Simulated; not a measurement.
Species: Cn I. Configuration: [Rn] 5f14 6d10 7s2 (a chosen configuration; the ground configuration is not known). Calculated with a radial shooting solver on a logarithmic mesh with Libxc functionals: scalar-relativistic Kohn-Sham, PBEsol, spin-polarised, spherical densities, finite nucleus; Fermi nuclear charge, rms radius 6.07 fm (estimated from 0.836 A^(1/3) + 0.57 fm); hard spherical wall at 1.5 bohr.

Normalised radial functions P(r) = r R(r), r in bohr:

r              6d       6f       7s
0.001263   0.0001   0.0000   0.2101
0.001435   0.0002   0.0000   0.2199
0.001631   0.0002   0.0000   0.2289
0.001854   0.0003   0.0000   0.2371
0.002107   0.0004   0.0000   0.2439
0.002395   0.0006   0.0000   0.2489
0.002722   0.0008   0.0000   0.2517
0.003093   0.0011   0.0000   0.2516
0.003544   0.0016   0.0000   0.2478
0.004028   0.0022   0.0000   0.2398
0.004578   0.0030   0.0000   0.2269
0.005203   0.0042   0.0001   0.2083
0.005913   0.0057   0.0001   0.1833
0.006721   0.0079   0.0001   0.1513
0.007639   0.0108   0.0002   0.1119
0.008682   0.0148   0.0004   0.0651
0.009867   0.0202   0.0006   0.0112
0.01121    0.0273   0.0009  -0.0486
0.01275    0.0369   0.0014  -0.1125
0.0146     0.0502   0.0022  -0.1816
0.0166     0.0667   0.0035  -0.2435
0.01886    0.0877   0.0054  -0.2971
0.02144    0.1141   0.0082  -0.3360
0.02437    0.1466   0.0125  -0.3534
0.02769    0.1856   0.0188  -0.3426
0.03148    0.2309   0.0279  -0.2979
0.03577    0.2815   0.0412  -0.2166
0.04066    0.3350   0.0598  -0.1002
0.04621    0.3875   0.0857   0.0435
0.05294    0.4352   0.1233   0.2088
0.06017    0.4638   0.1702   0.3524
0.06839    0.4667   0.2300   0.4556
0.07773    0.4335   0.3032   0.4894
0.08834    0.3555   0.3887   0.4312
0.1004     0.2288   0.4828   0.2740
0.1141     0.0569   0.5780   0.0337
0.1297    -0.1454   0.6627  -0.2462
0.1474    -0.3515   0.7212  -0.4985
0.1675    -0.5244   0.7352  -0.6460
0.1904    -0.6224   0.6863  -0.6241
0.2182    -0.6039   0.5495  -0.3880
0.2479    -0.4513   0.3358  -0.0044
0.2818    -0.1774   0.0498   0.4316
0.3203     0.1746  -0.2816   0.7759
0.364      0.5320  -0.6142   0.8878
0.4137     0.8075  -0.8912   0.6869
0.4702     0.9203  -1.0524   0.1986
0.5344     0.8205  -1.0470  -0.4325
0.6074     0.5061  -0.8463  -0.9767
0.6904     0.0269  -0.4551  -1.1953
0.7909    -0.5583   0.1183  -0.9045
0.8989    -1.0532   0.7061  -0.1704
1.022     -1.3549   1.1828   0.7398
1.161     -1.3255   1.3338   1.3453
1.32      -0.8609   0.9432   1.1304
1.5       0.0000   0.0000   0.0000

6d: eigenvalue 205.48 eV, 3 radial nodes at r = 0.118, 0.301, 0.695 bohr, <r> = 0.943 bohr, 90 % of the charge inside 1.26 bohr. 6f (empty): eigenvalue 324.37 eV, 2 radial nodes at r = 0.288, 0.771 bohr, <r> = 0.900 bohr, 90 % of the charge inside 1.28 bohr. 7s: eigenvalue 357.63 eV, 6 radial nodes at r = 0.0101, 0.0445, 0.116, 0.248, 0.490, 0.921 bohr, <r> = 0.926 bohr, 90 % of the charge inside 1.31 bohr.

Run time: the run behind this needed 0.34 s of wall time on one thread (processor not recorded).
